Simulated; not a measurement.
Reaction (isomerisation): `[SiH3][C@H]1C[C@@H]1Cl` → `C[Si]1(Cl)CC1`

Isolated molecules relaxed with PBE0-D4/def2-TZVP; ΔE leaves out vibrations. CCSD(T)/CBS adds triple-zeta CCSD(T) − MP2 to the extrapolated MP2 energy (def2 sets, frozen cores). DFT in def2-TZVPP.

```
             level  ΔE (kJ/mol)
            PBE-D4       -186.6
         r2SCAN-D4       -195.8
           ωB97X-V       -179.8
              PBE0       -187.8
    MP2/def2-TZVPP       -188.0
   CCSD/def2-TZVPP       -182.5
CCSD(T)/def2-TZVPP       -183.0
    MP2/def2-QZVPP       -191.0
```

Q: What does CCSD(T)/CBS give? (Estimate.)

A: the program gave: -188.2 kJ/mol. The listed levels differ from it by 1.6, -7.6, 8.4, 0.4, 0.2, 5.7, 5.2, -2.8 kJ/mol.

Largest T1 diagnostic among the species: 0.010.

In def2-TZVPP, CCSD(T) changes the Hartree–Fock value by −9.4 kJ/mol (the triples alone add −0.5 kJ/mol) and MP2 changes it by −14.3 kJ/mol.

CCSD(T)/CBS has its own doubt, a few kJ/mol and more with outer-core shells, so smaller differences from it don't rank the levels.

Wall times of runs on species here (12 atoms): PBE-D4/def2-TZVPP single point (2 runs), 2.1 to 2.4 s each; CCSD(T)/def2-TZVPP single point (2 runs), 1.7 to 2.6 min each. They ran on 4 threads of Arm Neoverse V2 or Intel Xeon Platinum 8488C. The hosts were shared with other jobs. The program was a development build.
